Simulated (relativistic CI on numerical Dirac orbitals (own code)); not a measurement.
# Electric-dipole lines of At II

Computed by Dirac-Coulomb-Breit CI, KLI orbitals optimised for each configuration, model QED, valence Slater integrals scaled by 0.85, P86 correlation energy added to each configuration (own radial code, finite nucleus).

CI space (outside the closed core [Xe] 4f14 5d10): 6s²6p⁴, 6s²6p³6d, 6s6p⁵, 6s²6p³7s, 6s²6p³7p, 6s²6p³8s, 6p⁶, 6s²6p³7d, 6s²6p³8p, 6s²6p³5f, 6s²6p³6f, 6s6p⁴6d, 6s²6p³8d, 6s²6p³5g, 6s²6p²6d², 6s²6p6d³, 6s²6p6d²7s, 6s²6p6d²7p, 6s²6p6d²8s, 6s²6p6d²7d. Double excitations out of closed p, d and f shells are left out; levels of such configurations are missing from the list, as are those of other unlisted configurations, and high levels can miss mixing partners. These lack a partner that the ground configuration has and come out too high: 6s²6p³8p, 6s²6p³5f, 6s²6p³6f, 6s6p⁴6d, 6s²6p³8d.

```tsv
λ vac (nm)	Lower	Upper	A (s⁻¹)	gf	Branching (%)
71.595	6s²6p⁴ ³P2 [1]	6s²6p³7d ³G°3 [126]	2.17e+09	1.17e+00	93.3
71.889	6s²6p⁴ ³P2 [1]	6s²6p³7d ³F°2 [125]	2.55e+09	9.88e-01	92.9
74.687	6s²6p⁴ ³P2 [1]	6s6p⁵ ³P°2 [115]	2.77e+09	1.16e+00	45.7
75.820	6s²6p⁴ ³P2 [1]	6s²6p³6d ³D°1 [110]	3.88e+09	1.00e+00	62.0
76.970	6s²6p⁴ ³P2 [1]	6s²6p³8d ³D°3 [101]	3.38e+09	2.10e+00	96.3
78.652	6s²6p⁴ ³P0 [2]	6s²6p³6d ¹P°1 [118]	4.31e+09	1.20e+00	84.4
80.073	6s²6p⁴ ³P2 [1]	6s²6p³6d ¹D°2 [80]	2.21e+09	1.06e+00	87.0
82.451	6s²6p⁴ ³P2 [1]	6s²6p³6d ¹D°2 [74]	1.63e+09	8.28e-01	65.3
82.494	6s²6p⁴ ³P2 [1]	6s²6p³6d ³S°1 [73]	2.69e+09	8.22e-01	55.1
82.657	6s²6p⁴ ³P2 [1]	6s²6p³6d ³D°3 [72]	5.45e+09	3.91e+00	96.6
84.720	6s²6p⁴ ³P1 [3]	6s²6p³7d ³D°2 [140]	2.00e+09	1.08e+00	68.2
91.029	6s²6p⁴ ³P1 [3]	6s6p⁵ ³P°2 [115]	1.59e+09	9.88e-01	26.3
96.410	6s²6p⁴ ¹D2 [4]	6s6p⁵ ³P°2 [115]	1.64e+09	1.14e+00	27.1
96.837	6s²6p⁴ ³P2 [1]	6s²6p³7s ³D°3 [24]	7.09e+08	6.98e-01	89.3
103.63	6s²6p⁴ ¹D2 [4]	6s²6p³6d ³F°3 [83]	2.13e+09	2.40e+00	99.7
105.04	6s²6p⁴ ³P1 [3]	6s²6p³6d ³D°2 [68]	1.18e+09	9.74e-01	52.3
106.42	6s²6p⁴ ¹D2 [4]	6s²6p³6d ¹F°3 [77]	1.25e+09	1.48e+00	80.7
107.38	6s²6p⁴ ³P2 [1]	6s²6p³6d ³D°3 [16]	2.56e+09	3.10e+00	99.9
112.27	6s²6p⁴ ¹D2 [4]	6s²6p³6d ³D°2 [68]	1.04e+09	9.81e-01	46.1
116.24	6s²6p⁴ ³P2 [1]	6s²6p³6d ³D°2 [13]	8.47e+08	8.58e-01	99.1
118.32	6s²6p⁴ ³P0 [2]	6s²6p³6d ³D°1 [17]	1.44e+09	9.08e-01	73.6
132.24	6s²6p⁴ ³P2 [1]	6s²6p³7s ³S°1 [7]	1.24e+09	9.73e-01	87.8
136.44	6s²6p⁴ ³P2 [1]	6s²6p³7s ⁵S°2 [6]	5.09e+08	7.10e-01	99.7
468.15	6s²6p³7s ³D°3 [24]	6s²6p³7p ³F4 [79]	1.45e+08	4.30e+00	85.1
469.72	6s²6p³7s ⁵S°2 [21]	6s²6p³7p ⁵P3 [62]	1.25e+08	2.88e+00	67.6
475.15	6s²6p³7s ⁵S°2 [6]	6s²6p³7p ⁵P3 [18]	1.53e+08	3.63e+00	88.5
485.54	6s²6p³7s ³S°1 [7]	6s²6p³7p ³P2 [20]	1.00e+08	1.77e+00	60.3
486.11	6s²6p³7p ⁵P3 [18]	6s²6p³7d ⁵D°4 [46]	1.06e+08	3.36e+00	100.0
564.91	6s²6p³7s ⁵S°2 [6]	6s²6p³7p ⁵P2 [15]	7.08e+07	1.69e+00	74.3
794.26	6s²6p³7d ⁵D°4 [46]	6s²6p³6f ⁵F5 [91]	4.47e+07	4.65e+00	16.9
```

Terms are leading LS components. Brackets give the number of a level in order of energy, since labels repeat. The list gives strong lines, with weight on those to low levels, without lines whose two gauges differ by over a factor of 2.5, among the lowest 146 of 1419 levels, so that lines to higher ones, which can be the strongest, are missing, and without lines across small gaps between configurations, and without 19 lines that miss the measured interval by over 3.5 %, start from a term whose rates miss tabulated ones by over 60 %, have gauges far apart or, lacking measured levels, span too small a gap for the errors found; lines with a level outside our table were not tested and can miss by more. Levels whose partners in the same complex of configurations lie outside the list can be far off, and so can their lines. Rates are taken at the computed energies, electric ones in the length gauge.

Correlation outside the listed configurations is missing or only estimated: errors of thousands of cm⁻¹ between configurations and terms are usual at this charge. Rates and lifetimes follow the computed energies and can be off by large factors. The fine structure of a lone outer electron comes out too small, for d and f at times inverted, and misplaced configurations move strength between like terms.

LS names give the leading component of a level, which can be under half, so a name can repeat, a term be missing and a line seem to break the LS rules.

The calculation behind this needed 4.4 s of wall time on one thread of Intel Xeon Platinum 8375C (Ice Lake). The host was shared, so the time is rough.
